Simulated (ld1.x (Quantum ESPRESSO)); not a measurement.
**revPBE RRKJ dataset for Sr (Z = 38), scalar-relativistic all-electron reference.**

ld1.x (Quantum ESPRESSO) 7.5 input, shortened:

```
&input
   title='Sr', zed=38., rel=1, dft='REVPBE', iswitch=3,
   config='[Kr] 4d0 5s1 5p1'
 /
 &inputp
   pseudotype=2, tm=.false., rho0=0.001, lloc=0,
   nlcc=.true., rcore=0.85
 /
3
4P  2  1   6.00   0.00  2.30  2.30  0.0
4D  3  2   0.00   0.00  3.00  3.00  0.0
4S  1  0   2.00   0.00  1.50  1.50  0.0
 &test
   configts(1)='4s2 4p6 4d0 5s1 5p1'
 /
```

Occupied shells without a wave of their own: 5p, 5s. They enter only through the test configuration that unscreens the potential, and ld1.x also counts them in the model core charge.

All-electron outer shells of the reference configuration (revPBE, scalar-relativistic, ld1.x):

| shell | level (eV) | outermost node (bohr) | outermost maximum (bohr) |
| --- | --- | --- | --- |
| 3p | -257.54 | 0.19 | 0.43 |
| 3d | -129.36 | – | 0.38 |
| 4s | -42.25 | 0.59 | 1.19 |
| 4p | -24.14 | 0.61 | 1.33 |
| 5s | -4.12 | 1.65 | 3.72 |
| 4d | -2.12 | 0.65 | 2.01 |
| 5p | -1.82 | 1.95 | 4.83 |

Question: Estimate the cutoffs (Ry, on a coarse ladder) from which the occupation-weighted sum of valence levels, in a spherical-Bessel basis at the reference potential, stays within 10 and 1 mRy of its value at 400 Ry.

Answer: 55 Ry and 100 Ry.

Question: What does a ghost test show?

Answer: No extra level below or beside the all-electron valence levels (p, d, s, f tested).

Question: Tests: 4s2 4p6 4d0 5s2 5p0; 4s2 4p6 4d0 5s1 5p0; 4s2 4p6 4d0 5s0 5p0; 4s2 4p6 4d0 5s1.5 5p0; 4s2 4p6 4d0 5s0 5p2; 4s2 4p6 4d0.5 5s1.5 5p0; 4s2 4p5 4d0 5s2 5p0. Which has the largest error in its energy relative to the reference configuration, and how large is it?

Answer: 4s2 4p6 4d0 5s0 5p0, with -913 meV (all-electron minus pseudo) on +14.47 eV.

ld1.x takes every shell without a wave as core, so the model core holds the 5p, 5s electrons as well and exchange and correlation see them twice. This cancels in the reference configuration, but the file is broken for other ones, and its errors say nothing about a proper core correction.

The run behind this took 2.6 s (wall time) on one thread (processor not recorded).
